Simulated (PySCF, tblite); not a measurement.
Parent: `[CH3:1][c:2]1[cH:3][n:4][n:5]([CH3:6])[c:7]1[CH3:8]`, C6H10N2.

Computed geometry: GFN2-xTB, gas phase. One conformer each, not checked by frequencies here.

```csv
coordinate of the parent,value
C1–C2,1.490 Å
C2–C3,1.403 Å
C3–N4,1.320 Å
N4–N5,1.331 Å
N5–C6,1.432 Å
N5–C7,1.355 Å
C7–C8,1.485 Å
C2–C7,1.385 Å
C1–C2–C3,127.7°
C1–C2–C7,128.0°
C3–C2–C7,104.2°
C2–C3–N4,111.3°
C3–N4–N5,105.9°
N4–N5–C6,120.6°
N4–N5–C7,112.0°
C6–N5–C7,127.4°
N5–C7–C8,122.4°
C2–C7–N5,106.5°
C2–C7–C8,131.1°
```

Question: How does the shared frame change in `[CH:1]#[C:2][c:3]1[c:4]([CH3:5])[cH:6][n:7][n:8]1[CH3:9]`, C7H8N2? Atoms pair as C1 = C5, C2 = C4, C3 = C6, N4 = N7, N5 = N8, C6 = C9, C7 = C3, C8 = C2 (parent first).

Answer: 
```csv
parent,relative,value in the relative,change
C1–C2,C5–C4,1.488 Å,-0.002
C2–C3,C4–C6,1.401 Å,-0.002
C3–N4,C6–N7,1.322 Å,+0.002
N4–N5,N7–N8,1.324 Å,-0.007
N5–C6,N8–C9,1.432 Å,0.000
N5–C7,N8–C3,1.360 Å,+0.005
C7–C8,C3–C2,1.401 Å,-0.084
C2–C7,C4–C3,1.392 Å,+0.007
C1–C2–C3,C5–C4–C6,128.6°,+0.9
C1–C2–C7,C5–C4–C3,127.7°,-0.3
C3–C2–C7,C6–C4–C3,103.8°,-0.4
C2–C3–N4,C4–C6–N7,111.5°,+0.2
C3–N4–N5,C6–N7–N8,106.4°,+0.5
N4–N5–C6,N7–N8–C9,121.3°,+0.7
N4–N5–C7,N7–N8–C3,111.6°,-0.4
C6–N5–C7,C9–N8–C3,127.1°,-0.3
N5–C7–C8,N8–C3–C2,122.8°,+0.4
C2–C7–N5,C4–C3–N8,106.8°,+0.3
C2–C7–C8,C4–C3–C2,130.4°,-0.7
```

Of the parent's bonds, C7–C8 changes most (-0.084 Å). Bonds of the relative outside the shared frame: C1≡C2 1.202 Å.

Question: How does the shared frame change in `[CH3:1][c:2]1[cH:3][n:4][n:5]([CH3:6])[c:7]1[CH:8]1[CH2:9][CH2:10]1` with N5–C7–C8–C9 -72°, C8H12N2? Atoms pair as C1 = C1, C2 = C2, C3 = C3, N4 = N4, N5 = N5, C6 = C6, C7 = C7 (parent first).

Answer: 
```
  parent  relative  value in the relative  change
   C1–C2     C1–C2                1.490 Å   0.000
   C2–C3     C2–C3                1.404 Å  +0.001
   C3–N4     C3–N4                1.319 Å  -0.001
   N4–N5     N4–N5                1.328 Å  -0.003
   N5–C6     N5–C6                1.433 Å  +0.001
   N5–C7     N5–C7                1.358 Å  +0.003
   C2–C7     C2–C7                1.386 Å  +0.001
C1–C2–C3  C1–C2–C3                 127.0°    -0.7
C1–C2–C7  C1–C2–C7                 128.8°    +0.8
C3–C2–C7  C3–C2–C7                 104.2°     0.0
C2–C3–N4  C2–C3–N4                 111.4°    +0.1
C3–N4–N5  C3–N4–N5                 106.0°    +0.1
N4–N5–C6  N4–N5–C6                 120.6°     0.0
N4–N5–C7  N4–N5–C7                 112.0°     0.0
C6–N5–C7  C6–N5–C7                 127.4°     0.0
C2–C7–N5  C2–C7–N5                 106.4°    -0.1
```

No shared bond changes by more than 0.004 Å. Bonds of the relative outside the shared frame: C7–C8 1.474, C8–C9 1.507, C9–C10 1.496, C8–C10 1.499 Å. Point group Cs → C1.

Question: How does the shared frame change in `[CH3:1][c:2]1[cH:3][n:4][n:5]([CH2:6][C:7]([F:8])([F:9])[F:10])[c:11]1[CH3:12]` with N4–N5–C6–C7 90°, C7H9F3N2? Atoms pair as C1 = C1, C2 = C2, C3 = C3, N4 = N4, N5 = N5, C6 = C6, C7 = C11, C8 = C12 (parent first).

Answer: 
```tsv
parent	relative	value in the relative	change
C1–C2	C1–C2	1.490 Å	0.000
C2–C3	C2–C3	1.406 Å	+0.003
C3–N4	C3–N4	1.315 Å	-0.005
N4–N5	N4–N5	1.337 Å	+0.006
N5–C6	N5–C6	1.429 Å	-0.003
N5–C7	N5–C11	1.363 Å	+0.008
C7–C8	C11–C12	1.485 Å	0.000
C2–C7	C2–C11	1.382 Å	-0.003
C1–C2–C3	C1–C2–C3	127.5°	-0.2
C1–C2–C7	C1–C2–C11	127.9°	-0.1
C3–C2–C7	C3–C2–C11	104.6°	+0.4
C2–C3–N4	C2–C3–N4	111.4°	+0.1
C3–N4–N5	C3–N4–N5	105.8°	-0.1
N4–N5–C6	N4–N5–C6	119.3°	-1.3
N4–N5–C7	N4–N5–C11	112.0°	0.0
C6–N5–C7	C6–N5–C11	128.7°	+1.3
N5–C7–C8	N5–C11–C12	123.2°	+0.8
C2–C7–N5	C2–C11–N5	106.2°	-0.3
C2–C7–C8	C2–C11–C12	130.6°	-0.5
```

Of the parent's bonds, N5–C7 changes most (+0.008 Å). Bonds of the relative outside the shared frame: C6–C7 1.533, C7–F8 1.341, C7–F9 1.331, C7–F10 1.343 Å. Point group Cs → C1.

Question: How does the shared frame change in `[CH3:1][c:2]1[cH:3][n:4][n:5]([CH3:6])[c:7]1[Cl:8]`, C5H7ClN2? Atoms pair as C1 = C1, C2 = C2, C3 = C3, N4 = N4, N5 = N5, C6 = C6, C7 = C7 (parent first).

Answer: 
| parent | relative | value in the relative | change |
| --- | --- | --- | --- |
| C1–C2 | C1–C2 | 1.488 Å | -0.002 |
| C2–C3 | C2–C3 | 1.405 Å | +0.002 |
| C3–N4 | C3–N4 | 1.319 Å | -0.001 |
| N4–N5 | N4–N5 | 1.328 Å | -0.003 |
| N5–C6 | N5–C6 | 1.434 Å | +0.002 |
| N5–C7 | N5–C7 | 1.353 Å | -0.002 |
| C2–C7 | C2–C7 | 1.382 Å | -0.003 |
| C1–C2–C3 | C1–C2–C3 | 128.9° | +1.2 |
| C1–C2–C7 | C1–C2–C7 | 128.1° | +0.1 |
| C3–C2–C7 | C3–C2–C7 | 103.0° | -1.2 |
| C2–C3–N4 | C2–C3–N4 | 111.6° | +0.3 |
| C3–N4–N5 | C3–N4–N5 | 106.5° | +0.6 |
| N4–N5–C6 | N4–N5–C6 | 121.5° | +0.9 |
| N4–N5–C7 | N4–N5–C7 | 110.7° | -1.3 |
| C6–N5–C7 | C6–N5–C7 | 127.8° | +0.4 |
| C2–C7–N5 | C2–C7–N5 | 108.2° | +1.7 |

No shared bond changes by more than 0.004 Å. Bonds of the relative outside the shared frame: C7–Cl8 1.709 Å.
